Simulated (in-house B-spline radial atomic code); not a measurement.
## RPA and G0W0 on LDA exchange-only: At VIII (At7+)

Configuration [Xe] 4f14 5d10, mean-field start LDA exchange-only. Computed with an all-electron radial atomic-structure program (B-spline basis): all electrons, scalar-relativistic (spin-free one-electron X2C), finite nucleus, each spin shell either full or empty, empty states to l = 9 with an (l + 1/2)⁻⁴ tail; G0W0 by contour deformation at full frequency.

Without the two-electron picture change, the correlation of inner shells comes somewhat too large for so heavy an element.

Command:
```bash
python run_gw.py task.json out
```
Settings (radii: box in bohr, nucleus in fm):
```
Z                        85
electrons                78
configuration            [Xe] 4f14 5d10
hamiltonian              x2c
method                   lda,
lmax                     9
rms_radius               5.53912
spin_polarised           False
box_radius               8.41
intervals                65
```

Cost of the run: 4.9 s on 1 thread of Arm Neoverse V1, with other jobs on the host.

Energies (hartree):

| term | value |
| --- | --- |
| mean-field total | -22840.52518 |
| Hartree-Fock functional on these orbitals | -22856.48022 |
| direct second order | -8.0098 |
| second-order exchange | 1.9834 |
| SOSEX correction | 1.8859 |

Q: What is the RPA correlation energy, and what remains with SOSEX?

A: RPA gives -7.1491 hartree (-2.49 eV per electron); RPA + SOSEX gives -5.2633, and the second-order doubles -6.0264 hartree (no singles). SOSEX takes back 26 % of the RPA value.

Quasi-particle levels (eV):

| level | occupied | mean field | Σx - vxc | Σc | QP weight | G0W0 |
| --- | --- | --- | --- | --- | --- | --- |
| 5d | yes | -121.34 | -12.23 | ? | ? | ? |
| 4f | yes | -278.67 | -32.57 | 9.87 | 0.863 | -301.38 |
| 6s | no | -93.07 | 8.02 | -2.74 | 0.978 | -87.79 |

G0W0 = mean field + (Σx - vxc) + Σc, with Σc (partial-wave tail included) taken at the quasi-particle energy. Only the outer levels were computed. Levels of low weight are left out.

Q: Where does G0W0 put 5d?

A: At -133.86 eV, with Σc = -0.29 eV and a quasi-particle weight of 0.963. The tabulated removal energy is 130.1 ± 2.1 eV (NIST, tabulated theory); the calculation leaves out spin-orbit coupling, Breit and QED terms, and what these don't explain is the method's own error.
